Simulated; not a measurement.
A set of 12 reactions (ligand exchange), with CCSD(T)/CBS values in kJ/mol:

```json
{"reaction": "`NB(Cl)O[SiH3]` + CH₃OH → `COB(N)O[SiH3]` + HCl", "ΔE": "-34.2"}
{"reaction": "`CC(S)N[SiH3]` + `[OH][Mg][SH]` → `[SiH3][O][Mg][SH]` + `CC(N)S`", "ΔE": "-68.2"}
{"reaction": "`CC[Si]Cl` + NH₃ → `N[Si]Cl` + `CC`", "ΔE": "-129.3"}
{"reaction": "`[CH3][AlH][NH]C[SiH3]` + H₂S → `[SiH3]C[NH][AlH][SH]` + CH₄", "ΔE": "-120.0"}
{"reaction": "`BC[SiH2]F` + `O[SiH](O)F` → `O[SiH](F)O[SiH2]F` + `BC`", "ΔE": "-108.6"}
{"reaction": "`[NH2][GeH2][O][SiH](N)F` + NH₃ → `[NH2][GeH2][NH2]` + `N[SiH](O)F`", "ΔE": "50.9"}
{"reaction": "`CC(S)N[SiH3]` + `C[O][Al]([OH])[F]` → `C[O][Al]([F])[O][SiH3]` + `CC(N)S`", "ΔE": "-52.5"}
{"reaction": "`N#CB(F)Cl` + `CC(C)N` → `CC(C)NB(F)Cl` + `C#N`", "ΔE": "-100.6"}
{"reaction": "`[NH2][Al]([NH2])[Br]` + HCl → `[NH2][Al]([Cl])[Br]` + NH₃", "ΔE": "-75.0"}
{"reaction": "`[OH][InH][B](Cl)Cl` + H₂S → `[OH][InH][SH]` + `ClBCl`", "ΔE": "-100.1"}
{"reaction": "`C[Se][AlH2]` + `[OH][AlH2]` → `[AlH2][O][AlH2]` + `C[SeH]`", "ΔE": "-37.6"}
{"reaction": "`O[SiH2]N[SiH3]` + HBr → `[SiH3]N[SiH2]Br` + H₂O", "ΔE": "-3.6"}
```

Calculated with an electronic-structure code (gas phase, PBE0-D4/def2-TZVP geometries, no zero-point term in ΔE). CCSD(T)/CBS adds triple-zeta CCSD(T) − MP2 to the extrapolated MP2 energy (def2 sets, frozen cores). This one scheme is used for every species. Functionals use def2-TZVPP. B3LYP here is the variant with VWN-RPA as its local correlation; programs differ in this. Elements past krypton have def2 core potentials. For Br, Ge, In, Mg, Se outer-core shells are correlated without core-valence functions, which leaves a few kJ/mol of doubt a bond. Scalar relativity is left out up to krypton. Each species was taken in one conformer, which may not be the lowest.

Question: Give the mean, mean absolute and largest difference (level minus CCSD(T)/CBS, kJ/mol) for: PBE-D4, r2SCAN-D4, PBE0-D4, B3LYP-D4, ωB97X-V, ωB97M-V, r2SCAN, B3LYP, SCS-MP2/def2-TZVPP, CCSD(T)/def2-TZVPP, HF/def2-QZVPP, MP2/def2-QZVPP, HF/CBS(def2), MP2/CBS(def2). (Best estimate.)

Answer: Computed: 
| level | mean | mean absolute | largest |
| --- | --- | --- | --- |
| PBE-D4 | 6.0 | 6.7 | 15.0 |
| r2SCAN-D4 | 0.7 | 2.9 | -5.8 |
| PBE0-D4 | 2.7 | 3.8 | 9.0 |
| B3LYP-D4 | 0.5 | 3.2 | 6.2 |
| ωB97X-V | 0.4 | 2.3 | 5.5 |
| ωB97M-V | 0.8 | 2.3 | 5.0 |
| r2SCAN | 0.5 | 2.9 | -6.9 |
| B3LYP | -1.0 | 5.3 | -11.2 |
| SCS-MP2/def2-TZVPP | -1.2 | 3.7 | -9.7 |
| CCSD(T)/def2-TZVPP | 0.6 | 2.3 | 7.3 |
| HF/def2-QZVPP | -10.0 | 12.5 | -26.1 |
| MP2/def2-QZVPP | -0.5 | 2.0 | -3.6 |
| HF/CBS(def2) | -10.1 | 12.6 | -26.4 |
| MP2/CBS(def2) | -0.6 | 2.7 | -4.8 |

The largest T1 diagnostic in the set is 0.016, for `[OH][InH][B](Cl)Cl` (customary mark 0.02).

CCSD(T)/CBS is a level of theory with its own doubt, and the functionals carry their triple-zeta basis error, so these figures describe this set and don't rank the functionals.

Wall-clock times of runs on species here (2 to 15 atoms): PBE-D4/def2-TZVPP single point (42 runs), 0.2 to 5.5 s each on 2 to 4 threads, plus one NVIDIA H100 GPU for 4 of the runs; B3LYP-D4/def2-TZVPP single point (42 runs), 0.25 to 8 s each on 2 to 4 threads, plus one NVIDIA H100 GPU for 4 of the runs; B97M-V/def2-TZVPP single point (34 runs), 0.55 to 13 s each on 2 to 4 threads; wB97M-V/def2-TZVPP single point (42 runs), 0.55 to 18 s each on 2 to 4 threads, plus one NVIDIA H100 GPU for 4 of the runs; MP2/def2-QZVPP single point (23 runs), 3.4 to 37 s each on 2 to 4 threads, plus one NVIDIA H100 GPU for 4 of the runs; PBE0-D4/def2-TZVP vibrational analysis (34 runs), 0.8 s to 4 min each on 2 to 4 threads. They ran on various AMD EPYC, Arm Neoverse and Intel Xeon processors (where recorded). Some hosts and some GPUs were shared with other jobs. The program was a development build.
